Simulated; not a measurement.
Co(OMe)2 (C₂H₆CoO₂), relaxed as a quartet with UKS r2SCAN-D4/def2-SVP, starting from the GFN2-xTB geometry. Force threshold 0.02 eV/Å.

Start:

Cartesian coordinates in Å:
```
Co 0.015 -0.010 -0.034
O -0.434 1.460 -0.662
C -0.831 2.681 -1.140
H -0.685 3.462 -0.381
H -1.894 2.662 -1.416
H -0.249 2.954 -2.032
O 0.471 -1.477 0.594
C 0.826 -2.678 1.150
H 0.222 -2.885 2.044
H 1.885 -2.671 1.443
H 0.673 -3.497 0.433
```

(1) Estimate the energy that the relaxation releases and the steps that it takes.

(2) Does the start keep its bonding and symmetry?

(3) Predict the relaxed structure.

## Answers

(1) 0.08 eV, in 5 steps; 31 s on 4 threads of AMD EPYC 9R14 on a shared host. No frequencies were taken in this run, so the end may be a saddle point.

(2) By distances, no bond broke or formed. The bond that changes most is Co1–O7, from 1.66 to 1.70 Å (atoms count from 1). Point group C2 at the start, C2 at the end, both within 0.05 Å.

(3) 
```xyz
11

Co    0.019   -0.009   -0.034
O    -0.449    1.501   -0.673
C    -0.844    2.724   -1.159
H    -0.704    3.526   -0.407
H    -1.916    2.722   -1.444
H    -0.263    3.010   -2.060
O     0.480   -1.515    0.616
C     0.840   -2.722    1.168
H     0.241   -2.951    2.073
H     1.907   -2.730    1.467
H     0.690   -3.556    0.453
```
Bond lengths: 2 × Co–O 1.70 Å; 2 × C–O 1.37 Å; 6 × C–H 1.11 Å.
